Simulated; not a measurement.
Dispersion coefficients C6 (hartree bohr^6) between ground-configuration atoms and ions, from the Casimir-Polder integral (3/pi) of alpha_A(iw) alpha_B(iw). Calculated with a radial shooting solver on a logarithmic mesh with Libxc functionals: scalar-relativistic Kohn-Sham, LB94 model potential, spin-polarised, spherical densities, finite nucleus; open shells are filled with parallel spins first (spin-orbit coupling, left out, can overturn this in heavy ions); Fermi nuclear charge, rms radius of each element as measured or else 0.836 A^(1/3) + 0.57 fm. Response by self-consistent Sternheimer equations with the Hartree and adiabatic LDA kernel, the relativistic mass of each level held fixed and spin-orbit coupling left out. For heavy and open-shell atoms this level of theory can miss by tens of per cent.

| C6 | Lu | Sg3+ | Cl | At3+ | Dy2+ | Th+ |
|---|---|---|---|---|---|---|
| Lu | 1050 |  |  |  |  |  |
| Sg3+ | 211.2 | 67.21 |  |  |  |  |
| Cl | 282.9 | 75.78 | 94.37 |  |  |  |
| At3+ | 226.9 | 69.96 | 80.87 | 73.33 |  |  |
| Dy2+ | 165.6 | 53.57 | 60.01 | 55.70 | 42.78 |  |
| Th+ | 1009 | 220.3 | 288.8 | 236.2 | 173.2 | 985.7 |

Static polarisabilities (bohr^3): Lu ([Xe] 4f14 5d1 6s2) 87.91, Sg3+ ([Rn] 5f14 6d3) 9.953, Cl ([Ne] 3s2 3p5) 14.94, At3+ ([Hg] 6p2) 10.70, Dy2+ ([Xe] 4f10) 7.847, Th+ ([Rn] 6d1 7s2) 72.87. The combination rule 2 Ca Cb / ((alpha_b/alpha_a) Ca + (alpha_a/alpha_b) Cb) gives 167.5 for Dy2+-Th+, against 173.2 from the integral.

Time and hardware: 6 timed runs behind this needed 1.1 to 4.6 s of wall time each (median 3.7 s), on one thread (processor not recorded).
